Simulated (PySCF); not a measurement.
Species: RuCp(CO)2Me, C8H8O2Ru (singlet state).
Structure used (PBE0-D3(BJ)/def2-SVP), in Å, numbered top down from 1:
```xyz
19
C8H8O2Ru angstrom
Ru     0.0700    0.2680   -0.4488
C      1.2830    0.9050    1.3571
C      1.1769   -0.5279    1.3614
C     -0.1967   -0.8581    1.5080
C     -0.9470    0.3470    1.5714
C     -0.0207    1.4416    1.4859
H      2.2074    1.4755    1.2826
H      2.0054   -1.2312    1.3005
H     -0.6111   -1.8646    1.5334
H     -2.0254    0.4253    1.6963
H     -0.2774    2.4991    1.5244
C      1.3733    0.2565   -1.7571
O      2.2001    0.2476   -2.5550
C     -1.0253    1.3077   -1.5110
O     -1.7170    1.9644   -2.1519
C     -0.7728   -1.4274   -1.4103
H     -1.7812   -1.5991   -1.0046
H     -0.1460   -2.3063   -1.1962
H     -0.8582   -1.3296   -2.5015
```

NICS = −σ at a ghost point: NICS(0) at the centroid of the ring atoms, NICS(1) 1 Å to either side along the normal of their mean plane, zz for the tensor component along that normal. Level: GIAO B3LYP/pcSseg-1 (def2-TZVP on Ru) (PySCF, non-relativistic apart from core potentials, gas phase) on the PBE0-D3(BJ)/def2-SVP geometry, one conformer. Atoms past krypton carry core potentials. Spin–orbit coupling is left out although an atom past zinc is present.

Ring bond lengths (Å): C2–C3 1.437, C3–C4 1.420, C4–C5 1.421, C5–C6 1.436, C6–C2 1.416.

Task: Give the NICS values of each ring in ppm.

Result: 
```csv
ring,type,NICS(0),"NICS(1), two faces","NICS(1)zz, two faces",rms pucker (Å),"centre to ring atoms, mean (Å)"
C2–C3–C4–C5–C6,5-membered carbocycle,-24.7,-52.3 / -12.2,-33.4 / -30.9,0.00,1.21
```

Task: What do they say, and how far can they be read as aromaticity?

Result: 
- C2–C3–C4–C5–C6: mean NICS(1)zz -32.1 ppm, shielded. C2, C3, C4, C5, C6 have four or more neighbours, so the value isn't read as a sign of a π ring current. NICS(0) lies 8 ppm above the mean NICS(1).

Task: List the ring angles.

Result: 
- C2–C3–C4–C5–C6: C2 108.0°, C3 107.7°, C4 108.5°, C5 107.6°, C6 108.1°; sum 540.0° against 540° for a flat convex ring.

Task: What are the shieldings of the ring atoms and their hydrogens in the same run (means over atoms taken as equivalent)?

Result: 
| atoms | environment | σ isotropic (ppm) |
| --- | --- | --- |
| C2 (×5) | carbon bonded to 2 C, Ru and H | 86.2 |
| H7 (×5) | hydrogen on carbon | 26.43 |

Task: How do the values depend on the level or the medium?

Result: 
```
                                level  NICS(0), C2–C3–C4–C5–C6  mean NICS(1)zz, C2–C3–C4–C5–C6
B3LYP/pcSseg-1 (def2-TZVP on Ru), gas                    -24.7                           -32.1
 PBE0/pcSseg-1 (def2-TZVP on Ru), gas                    -25.2                           -33.8
```

The geometry is the same throughout.

Wall time of the runs with 19 atoms in the input: B3LYP/pcSseg-1 Ru:def2-TZVP NMR shielding, 50 s; PBE0/pcSseg-1 Ru:def2-TZVP NMR shielding, 65 s. They ran on one thread of Intel Xeon 6975P-C. Each time covers all that its run computed. The machines were shared with other jobs, which can slow a run.
